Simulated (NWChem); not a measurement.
```
             SMILES   formula       geometry optimised at
-  ----------------  --------  --------------------------
A    O[Si]1(O)C=CO1  C2H4O3Si  B3LYP/6-31G* (spherical d)
B        C[SiH](C)C   C3H10Si               PBE0/def2-SVP
C         CC1(C)CC1     C5H10               PBE0/def2-SVP
D  O1C(C=O)O[SiH2]1  C2H4O3Si  B3LYP/6-31G* (spherical d)
```

Question: Rank by dipole moment, lowest first, as NWChem gives it at B3LYP/def2-SVP. Flexible species stand in one conformer each, which need not be the lowest.

Answer: C (0.15 D), B (0.59 D), A (1.40 D), D (3.03 D)
